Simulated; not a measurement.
Reactions of C$_{2}$H$_{7}$FO$_{2}$Sn, SMILES `C[O][SnH]([F])[O]C`.

Calculated with an electronic-structure code (gas phase, PBE0-D4/def2-TZVP geometries, no zero-point term in ΔE). CBS: MP2 limit from def2 TZ/QZ plus the TZ coupled-cluster correction, frozen cores. This one scheme is used for every species. DFT in def2-TZVPP. Elements past krypton have def2 core potentials. For Ge, Sn outer-core shells are correlated without core-valence functions, which leaves a few kJ/mol of doubt a bond. Scalar relativity is left out up to krypton. One conformer a species, not always the lowest.

```json
{"reaction": "`C[O][SnH]([F])[O]C` + `C[O][GeH2][CH2][Si](C)(C)C` → `C[O][Sn]([F])([CH2][Si](C)(C)C)[O]C` + `C[O][GeH3]`", "CCSD(T)/CBS(def2) (kJ/mol)": "-18"}
{"reaction": "`C[O][SnH]([F])[O]C` + NH₃ → `C[O][SnH]([NH2])[F]` + CH₃OH", "CCSD(T)/CBS(def2) (kJ/mol)": "?"}
{"reaction": "`C[O][SnH]([F])[O]C` + `CC(C)C(=O)C(C)(C)C` → `C[O][Sn]([F])([O]C)[C](C)(C)C` + `CC(C)C=O`", "CCSD(T)/CBS(def2) (kJ/mol)": "-9"}
{"reaction": "`C[O][SnH]([F])[O]C` + `CB(N)N` → `C[O][SnH]([NH2])[F]` + `COB(C)N`", "CCSD(T)/CBS(def2) (kJ/mol)": "-9"}
```

**Question.** Fill in the missing values. (Estimate.)

**Answer.** The program gave: `C[O][SnH]([F])[O]C` + NH₃ → `C[O][SnH]([NH2])[F]` + CH₃OH: +22.7 kJ/mol.

Largest T1 diagnostic: 0.014, for `C[O][SnH]([F])[O]C`.

Wall-clock times of runs on species here (4 to 28 atoms): PBE0-D4/def2-TZVPP single point (12 runs), 0.46 to 12 s each on 2 to 11 threads, plus one NVIDIA H100 GPU for 5 of the runs; PBE0-D4/def2-TZVP vibrational analysis (6 runs), 7.5 s to 2.3 min each on 2 to 4 threads. They ran on various AMD EPYC and Intel Xeon processors (where recorded). Some hosts and some GPUs were shared, so the times are rough. The program was a development build.
